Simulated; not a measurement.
Ionisation ladder of vanadium, from V I to V X. Each ion is in the ground configuration listed by NIST, and IE = E(next ion) - E(this ion). All-electron calculation, scalar-relativistic Kohn-Sham, r2SCAN, spin-unpolarised, spherical densities, finite nucleus; meta-GGA in the generalised Kohn-Sham scheme; Fermi nuclear charge, rms radius 3.6002 fm. Program: a radial shooting solver on a logarithmic mesh with Libxc functionals.

| species | configuration | E (hartree) | IE, Delta-SCF (eV) | IE, NIST (eV) | kind | error (eV) |
|---|---|---|---|---|---|---|
| V I | [Ar] 3d3 4s2 | -949.17250 | 7.181 | 6.746 | exp. | +0.435 |
| V II | [Ar] 3d4 | -948.90859 | 14.515 | 14.63 | exp. | -0.119 |
| V III | [Ar] 3d3 | -948.37516 | 28.479 | 29.311 | exp. | -0.832 |
| V IV | [Ar] 3d2 | -947.32856 | 45.315 | 46.709 | exp. | -1.394 |
| V V | [Ar] 3d1 | -945.66325 | 64.464 | 65.282 | exp. | -0.818 |
| V VI | [Ar] | -943.29425 | 129.74 | 128.13 | exp. | +1.6 |
| V VII | [Ne] 3s2 3p5 | -938.52621 | 152.97 | 150.7 | semi-emp. | +2.2 |
| V VIII | [Ne] 3s2 3p4 | -932.90473 | 177.04 | 173.6 | semi-emp. | +3.5 |
| V IX | [Ne] 3s2 3p3 | -926.39848 | 201.91 | 206.0 | semi-emp. | -4.1 |
| V X | [Ne] 3s2 3p2 | -918.97824 | 227.49 | 230.5 | semi-emp. | -3.0 |

Reference values: NIST Atomic Spectra Database (exp. = measured, semi-emp. = semi-empirical, theory = theoretical value adopted there). Errors are taken from the NIST values before rounding. The ionisation energy per charge of the ion left behind rises most, in proportion, at V VI ([Ar]), from 12.893 to 21.624 eV. Against the entries that are not theoretical the mean signed error is 0.0 % and the largest +6.5 %. Spin polarisation and multiplet splitting are left out, so open shells lie too high by an amount that depends on their filling.

Beside tabulated values, note that spin-unpolarised runs miss the spin-polarisation part of the exchange energy of open shells.

Cost: 11 timed runs behind this took 0.05 to 3.9 s of wall time each (median 0.06 s), on one thread (processor not recorded).
